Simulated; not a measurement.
Values are calculated unless marked as measured or tabulated.
All-electron atom: Np XXXI in [Xe] 4f7 6s2 (not the ground configuration).

Level of theory: scalar-relativistic Kohn-Sham, r2SCAN, spin-polarised, spherical densities, finite nucleus; open shells are filled with parallel spins first (spin-orbit coupling, left out, can overturn this in heavy ions); meta-GGA in the generalised Kohn-Sham scheme; Fermi nuclear charge, rms radius 5.7436 fm (a radial shooting solver on a logarithmic mesh with Libxc functionals).

Energy parts (eV):
total: -768727.39
kinetic: 909848.70
electron-nucleus: -1885389.01
Hartree: 218674.14
exchange-correlation: -11861.22

Orbitals (lengths in bohr, moments of r in powers of bohr):
orbital	occ.	eigenvalue (eV)	<r>
1s up	1	-120216.4	0.01344
1s down	1	-120216.3	0.01344
2s up	1	-23482.71	0.05640
2s down	1	-23482.47	0.05640
2p up	3	-19628.97	0.05270
2p down	3	-19628.66	0.05270
3s up	1	-6770.500	0.1452
3s down	1	-6756.655	0.1450
3p up	3	-5698.326	0.1496
3p down	3	-5683.648	0.1493
3d up	5	-4781.824	0.1362
3d down	5	-4770.558	0.1359
4s up	1	-2467.131	0.3064
4s down	1	-2448.212	0.3070
4p up	3	-2101.273	0.3267
4p down	3	-2083.803	0.3276
4d up	5	-1744.965	0.3328
4d down	5	-1727.445	0.3341
4f up	7	-1388.320	0.3154
4f down	0	-1367.595	0.3173
5s up	1	-1146.948	0.5782
5s down	1	-1141.360	0.5813
5p up	3	-1008.061	0.6233
5p down	3	-1003.774	0.6262
5d up	0	-862.0475	0.6636
5d down	0	-858.0532	0.6668
6s up	1	-659.0621	0.9640
6s down	1	-656.2128	0.9682
6p up	0	-594.6282	1.029
6p down	0	-592.3573	1.034
7s up	0	-415.5365	1.400
7s down	0	-414.1411	1.405

The highest occupied level is 6s down at -656.21 eV. The configuration is held as typed, so some empty levels lie below it. Spin moment in Bohr magnetons: 7. The density falls to 0.001 e/bohr^3 at r = 1.82 bohr. Summed over all electrons, <r^2> = 8.898 bohr^2, which gives a Langevin (diamagnetic) susceptibility term of -7.05 x 10^-6 cm^3/mol. The electron density at the nucleus is 7.479e+06 e/bohr^3 (large components only).

The calculation behind this took 0.27 s of wall time on one thread (processor not recorded).
